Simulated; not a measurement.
Reactions of `[CH3][Ge]([OH])([F])[Cl]`.

Calculated with an electronic-structure code (gas phase, PBE0-D4/def2-TZVP geometries, no zero-point term in ΔE). CCSD(T)/CBS adds triple-zeta CCSD(T) − MP2 to the extrapolated MP2 energy (def2 sets, frozen cores). This one scheme is used for every species, atoms too. Functionals use def2-TZVPP. Open shells (•) are unrestricted, without spin–orbit coupling. Spin–orbit coupling would lower the free atoms: a little for C, Cl, F, O; clearly for Ge. Bonds to Ge, Se are less sure, by a few kJ/mol each and by 10 to 20 or more in all where they break to atoms, as the def2 sets lack core-valence functions. Scalar relativity is left out up to krypton. Each species was taken in one conformer, which may not be the lowest.

```json
{"reaction": "`[CH3][Ge]([OH])([F])[Cl]` + H₂O → `[CH3][Ge]([OH])([OH])[F]` + HCl", "PBE-D4 (eV)": "0.41", "ωB97X-V (eV)": "0.35", "CCSD(T)/CBS(def2) (eV)": "0.36"}
{"reaction": "`[CH3][Ge]([OH])([F])[Cl]` → `[F][Ge][Cl]` + CH₃OH", "PBE-D4 (eV)": "1.76", "ωB97X-V (eV)": "2.07", "CCSD(T)/CBS(def2) (eV)": "2.04"}
{"reaction": "`[CH3][Ge]([OH])([F])[Cl]` + CH₄ → `[CH3][Ge]([CH3])([OH])[F]` + HCl", "PBE-D4 (eV)": "0.98", "ωB97X-V (eV)": "0.98", "CCSD(T)/CBS(def2) (eV)": "0.92"}
{"reaction": "`[CH3][Ge]([OH])([F])[Cl]` + SiH₄ → `[CH3][Ge]([F])([SiH3])[Cl]` + H₂O", "PBE-D4 (eV)": "0.20", "ωB97X-V (eV)": "0.40", "CCSD(T)/CBS(def2) (eV)": "0.32"}
{"reaction": "`[CH3][Ge]([OH])([F])[Cl]` → C• + Cl• + F• + Ge• + 4 H• + O•", "PBE-D4 (eV)": "34.48", "ωB97X-V (eV)": "34.08", "CCSD(T)/CBS(def2) (eV)": "34.13"}
{"reaction": "`[CH3][Ge]([OH])([F])[Cl]` + H–F → `[CH3][Ge]([F])([F])[Cl]` + H₂O", "PBE-D4 (eV)": "-0.24", "ωB97X-V (eV)": "-0.25", "CCSD(T)/CBS(def2) (eV)": "-0.21"}
{"reaction": "`[CH3][Ge]([OH])([F])[Cl]` + `C[SeH]` → `C[Se][Ge]([CH3])([F])[Cl]` + H₂O", "PBE-D4 (eV)": "-0.24", "ωB97X-V (eV)": "-0.08", "CCSD(T)/CBS(def2) (eV)": "-0.19"}
{"reaction": "`[CH3][Ge]([OH])([F])[Cl]` + NH₃ → `[CH3][Ge]([NH2])([OH])[Cl]` + H–F", "PBE-D4 (eV)": "0.59", "ωB97X-V (eV)": "0.64", "CCSD(T)/CBS(def2) (eV)": "0.53"}
{"reaction": "`[CH3][Ge]([OH])([F])[Cl]` → `[CH3][Ge][Cl]` + `OF`", "PBE-D4 (eV)": "6.22", "ωB97X-V (eV)": "6.73", "CCSD(T)/CBS(def2) (eV)": "6.75"}
{"reaction": "`[CH3][Ge]([OH])([F])[Cl]` + HCl → `[OH][Ge]([F])([Cl])[Cl]` + CH₄", "PBE-D4 (eV)": "-0.61", "ωB97X-V (eV)": "-0.62", "CCSD(T)/CBS(def2) (eV)": "-0.56"}
```

Largest T1 diagnostic: 0.014, for `[F][Ge][Cl]`.

Wall-clock times of runs on species here (2 to 12 atoms): PBE-D4/def2-TZVPP single point (19 runs), 0.2 to 14 s each on 2 to 4 threads, plus one NVIDIA H100 GPU for 2 of the runs; wB97X-V/def2-TZVPP single point (19 runs), 0.4 to 38 s each on 2 to 4 threads, plus one NVIDIA H100 GPU for 2 of the runs; CCSD(T)/def2-TZVPP single point (19 runs), 0.25 s to 3.2 min each on 2 to 4 threads, plus one NVIDIA H100 GPU for 5 of the runs; PBE0-D4/def2-TZVP vibrational analysis (17 runs), 0.8 s to 2.1 min each on 2 to 4 threads, plus one NVIDIA H100 GPU for 3 of the runs. They ran on various AMD EPYC and Intel Xeon processors (where recorded). Some hosts and some GPUs were shared with other jobs. The program was a development build.
